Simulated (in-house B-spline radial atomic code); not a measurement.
# RPA correlation on BLYP: Am II (Am+)

Configuration [Rn] 5f7 7s1, highest spin, mean-field start BLYP. Computed with a B-spline radial code for spherical atoms: all electrons, scalar-relativistic (spin-free one-electron X2C), finite nucleus, each spin shell either full or empty, empty states to l = 9 with an (l + 1/2)⁻⁴ tail; G0W0 by contour deformation at full frequency.

Without the two-electron picture change, the correlation of inner shells comes somewhat too large for so heavy an element.

RPA overbinds a lone outer s electron by self-correlation, and G0W0 tends to as well.

The highest G0W0 level has too low a weight to be given.

Command:
```bash
python run_gw.py task.json out
```
Settings (radii: box in bohr, nucleus in fm):
```
Z                        95
electrons                94
configuration            [Rn] 5f7 7s1
hamiltonian              x2c
method                   b88,lyp
lmax                     9
rms_radius               5.9048
spin_polarised           True
box_radius               23.78
intervals                69
ion_configuration        [Rn] 5f7
```

Run time, properties included: 36 s on 1 thread of Arm Neoverse V2, with other jobs on the host.

Energies (hartree):

| term | value |
| --- | --- |
| mean-field total | -30402.09876 |
| Hartree-Fock functional on these orbitals | -30391.53654 |
| direct second order | -10.237 |
| second-order exchange | 2.5495 |
| SOSEX correction | 2.3483 |

Q: What is the RPA correlation energy, and what remains with SOSEX?

A: RPA gives -8.7986 hartree (-2.55 eV per electron); RPA + SOSEX gives -6.4503, and the second-order doubles -7.6876 hartree (no singles). RPA lacks exchange-type terms and so overcorrelates at short range.

Q: What does it cost to remove one electron (to [Rn] 5f7) by differences of total energies, each species on its own start (correlation terms add to the Hartree-Fock functional)?

A: BLYP 12.173 eV, Hartree-Fock functional 10.760 eV, + RPA 12.387 eV, + RPA + SOSEX 11.706 eV, + second order 13.320 eV. Tabulated: 11.7 ± 0.4 eV (NIST, semi-empirical); the calculation leaves out spin-orbit coupling, Breit and QED terms, and what these don't explain is the method's own error.
